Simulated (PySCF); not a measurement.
Heavy-atom effects in `Br[C@]12C[C@H]1C2`, C$_{4}$H$_{5}$Br

Numbering as in the mapped SMILES `[Br:1][C@:2]12[CH2:3][C@H:4]1[CH2:5]2`. Each H is labelled by its parent atom. Ha(C5) is cis to C3 on the ring; Ha(C3) is cis to C5 on the ring; Hb(C5) is trans to C3 on the ring; Hb(C3) is trans to C5 on the ring.

[PySCF integrals, density fitting: GIAO shieldings; PBE0/pcJ-1 (dyall-v2z on Br), no solvent, Gaussian nuclear model, structure from PBE0-D3(BJ)/def2-SVP]

Equivalent atoms are averaged.

Isotropic shieldings, without relativity:
```
        atoms  σ (ppm)
          Br1     2360
           C2    151.2
        C3/C5    144.5
           C4    175.7
Ha(C3)/Ha(C5)    30.34
Hb(C3)/Hb(C5)    29.68
        H(C4)    29.61
```

Problem. How do these values change with scalar relativity and with spin–orbit coupling?

Solution. 
```json
{"atoms": "Br1", "place against the nearest atom past Zn": "itself", "scalar change": "+2", "spin change": "+312", "σ, full (ppm)": "2674"}
{"atoms": "C2", "place against the nearest atom past Zn": "bonded", "scalar change": "-2.3", "spin change": "+19.0", "σ, full (ppm)": "167.9"}
{"atoms": "C3/C5", "place against the nearest atom past Zn": "2 bonds away", "scalar change": "-0.2", "spin change": "+1.1", "σ, full (ppm)": "145.5"}
{"atoms": "C4", "place against the nearest atom past Zn": "2 bonds away", "scalar change": "-0.2", "spin change": "+1.4", "σ, full (ppm)": "176.9"}
{"atoms": "Ha(C3)/Ha(C5)", "place against the nearest atom past Zn": "3 bonds away", "scalar change": "-0.01", "spin change": "+0.03", "σ, full (ppm)": "30.35"}
{"atoms": "Hb(C3)/Hb(C5)", "place against the nearest atom past Zn": "3 bonds away", "scalar change": "-0.02", "spin change": "-0.03", "σ, full (ppm)": "29.63"}
{"atoms": "H(C4)", "place against the nearest atom past Zn": "3 bonds away", "scalar change": "0.00", "spin change": "+0.04", "σ, full (ppm)": "29.65"}
```

Scalar change: spin-free X2C less non-relativistic. Spin change: spin–orbit X2C less spin-free X2C; at a heavy nucleus it also holds the spin-dependent field terms, which shield all compounds of the element alike (a few ppm at F already). Among H and C the largest spin change is at C2 (bonded): shielded by 19.0 ppm, so its chemical shift falls against a spin-free estimate.

Problem. How much does spin–orbit coupling lower the total energy, and what happens to the HOMO–LUMO gap?

Solution. With screened-nuclear spin–orbit coupling the energy falls by 2.1 eV, nearly all of it in the cores of the heavy atoms; the gap stays at 7.13 eV.

Time and hardware: 3 timed runs behind this (PBE0/pcJ-1 Br:dyall-v2z NMR shielding; inputs of 10 atoms) needed 57 s to 3.2 min of wall time each, on one thread of Arm Neoverse N1. The hosts were shared with other jobs, which can slow a run.
